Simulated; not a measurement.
Reactions of FGeH2N, SMILES `[NH2][Ge][F]`.

Program: an electronic-structure code. Geometries: PBE0-D4/def2-TZVP. ΔE: electronic, gas phase. CCSD(T)/CBS adds triple-zeta CCSD(T) − MP2 to the extrapolated MP2 energy (def2 sets, frozen cores). This one scheme is used for every species. Functionals use def2-TZVPP. For Br, Ge outer-core shells are correlated without core-valence functions, which leaves a few kJ/mol of doubt a bond. Scalar relativity is left out up to krypton. Each species was taken in one conformer, which may not be the lowest.

| reaction | CCSD(T)/CBS(def2) (eV) |
| --- | --- |
| `[NH2][Ge][F]` + H₂O → `[NH2][Ge][OH]` + H–F | 0.41 |
| `[NH2][Ge][F]` + CH₃OH → `C[O][Ge][NH2]` + H–F | 0.30 |
| `[NH2][Ge][F]` + HBr → `[F][Ge][Br]` + NH₃ | ? |
| `[NH2][Ge][F]` + H₂S → `[NH2][Ge][SH]` + H–F | 0.17 |
| `[NH2][Ge][F]` + H₂S → `[F][Ge][SH]` + NH₃ | ? |
| `[NH2][Ge][F]` + H₂ → `[F][GeH]` + NH₃ | 0.87 |

(1) Fill in the missing values. (Estimate.)

Largest T1 diagnostic: 0.015, for `[F][Ge][SH]`.

## Answers

(1) The calculation gave: `[NH2][Ge][F]` + HBr → `[F][Ge][Br]` + NH₃: -0.59 eV; `[NH2][Ge][F]` + H₂S → `[F][Ge][SH]` + NH₃: -0.24 eV.

Wall-clock times of runs on species here (2 to 9 atoms): PBE0-D4/def2-TZVPP single point (14 runs), 0.05 to 2.1 s each; PBE0-D4/def2-TZVP vibrational analysis (14 runs), 0.15 to 89 s each. They ran on 2 to 4 threads of various AMD EPYC and Arm Neoverse processors (where recorded). Some hosts were shared, and the program was a development build.
